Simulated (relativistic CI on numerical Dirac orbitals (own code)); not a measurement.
**Bk⁴⁹⁺: sensitivity of the levels to the model**

Base calculation: Dirac-Coulomb-Breit CI, orbitals from a KLI potential per configuration, model QED, unscaled Slater integrals.

Configuration list (outside the closed core [Ar] 3d10): 4s2 4p6 4d10 4f2, 4s2 4p6 4d9 4f3, 4s2 4p5 4d10 4f3, 4s2 4p6 4d10 4f 5s, 4s2 4p6 4d10 4f 5p, 4s 4p6 4d10 4f3, 4s2 4p6 4d10 5s2, 4s2 4p6 4d9 4f2 5s, 4s2 4p6 4d10 4f 5d, 4s2 4p6 4d10 5s 5p, 4s2 4p6 4d10 5p2, 4s2 4p6 4d9 4f 5s2, 4s2 4p6 4d10 5s 5d, 4s2 4p6 4d10 4f 5f, 4s2 4p6 4d9 4f2 5p, 4p6 4d10 4f4. Levels of other configurations are missing.

Variants: (1) P86 correlation estimate; (2) non-relativistic limit; (3) one mean potential for all configurations. Shifts of the energy above 4s2 4p6 4d10 4f2 3H_4, in cm⁻¹, for the lowest level and the first level of each name with at least 55 % of one term (blank where a level changes its place among those of its configuration and J or its character, or is not in the variant):

```
                Level     Base   Δ(1)     Δ(2)   Δ(3)
4s2 4p6 4d10 4f2 3H_4        0      0        0      0
4s2 4p6 4d10 4f2 3F_2    40661     +1   -18574     -4
4s2 4p6 4d10 4f2 3P_0   149885     +2   -45397     -8
4s2 4p6 4d10 4f2 3H_5   158535      0  -158535    +54
4s2 4p6 4d10 4f2 3F_3   182484     +1  -160398    +50
4s2 4p6 4d10 4f2 1I_6   229610     +1             +56
4s2 4p6 4d10 4f2 3P_1   267259     +2  -162771    +41
4s2 4p6 4d10 4f2 3H_6   347844      0            +100
4s2 4p6 4d10 4f2 3F_4   348456      0            +104
4s2 4p6 4d10 4f2 1S_0   527360     +2  -278833    +90
4s2 4p6 4d9 4f3 5G°_2  2551904  +1356  -102063  -1855
4s2 4p6 4d9 4f3 5D°_0  2648629  +1356  -186496  -1813
```

At this charge energies of transitions that change n are usually good to better than 1 %, and those within a shell (Δn = 0) to a few per cent.

Ionisation energy from the two ground configurations alone: base 2605.69 eV; P86 correlation estimate 2607.89 eV. The NIST ASD value (theoretical) is 2580 eV.

LS names give the leading component of a level, which can be under half, so a name can repeat, a term be missing and a line seem to break the LS rules.

Timing: 4 timed runs behind this took 0.71 to 1.1 s of wall time each, on one thread (processor not recorded).
